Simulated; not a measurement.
Reactions of C2H7OSb (`CO[CH2][SbH2]`).

Isolated molecules relaxed with PBE0-D4/def2-TZVP; ΔE leaves out vibrations. CCSD(T)/CBS adds triple-zeta CCSD(T) − MP2 to the extrapolated MP2 energy (def2 sets, frozen cores). This one scheme is used for every species, atoms too. Functionals use def2-TZVPP. No spin–orbit coupling; open shells (•) take unrestricted orbitals. Spin–orbit coupling would lower the free atoms: a little for C, O. def2 core potentials past Kr. For Sb outer-core shells are correlated without core-valence functions, so the limit isn't a true one: a few kJ/mol of doubt a bond, and 10 to 20 or more in all where bonds break to atoms. One conformer a species, not always the lowest.

| reaction | PBE0-D4 (kJ/mol) | CCSD(T)/CBS(def2) (kJ/mol) |
| --- | --- | --- |
| `CO[CH2][SbH2]` + `BN` → `BNCOC` + `[SbH3]` | 7 | 15 |
| `CO[CH2][SbH2]` + `N[SiH](O)F` → `N[SiH](F)[O][SbH2]` + `COC` | -39 | -42 |
| `CO[CH2][SbH2]` + H₂S → `S[CH2][SbH2]` + CH₃OH | -29 | -31 |
| `CO[CH2][SbH2]` + `O=CO` → `COCOC=O` + `[SbH3]` | 16 | 22 |
| `CO[CH2][SbH2]` → 2 C• + 7 H• + O• + Sb• | 3650 | 3663 |
| `CO[CH2][SbH2]` → `C[CH2][SbH][OH]` | -135 | -149 |
| `CO[CH2][SbH2]` → `[CH2]OC`• + `[SbH2]`• | 207 | 227 |
| `CO[CH2][SbH2]` + NH₃ → `[NH2][SbH2]` + `COC` | -6 | -4 |
| `CO[CH2][SbH2]` + H₂ → `[CH3][SbH2]` + CH₃OH | -108 | -108 |
| `CO[CH2][SbH2]` + H₂S → `[SH][SbH2]` + `COC` | -81 | -75 |

Largest T1 diagnostic: 0.016, for `[CH2]OC`•.

Wall-clock times of runs on species here (2 to 13 atoms): PBE0-D4/def2-TZVPP single point (20 runs), 0.05 to 3.9 s each; PBE0-D4/def2-TZVP vibrational analysis (17 runs), 0.15 s to 3.2 min each. They ran on 2 to 4 threads of various AMD EPYC, Arm Neoverse and Intel Xeon processors (where recorded). Some hosts were shared with other jobs. The program was a development build.
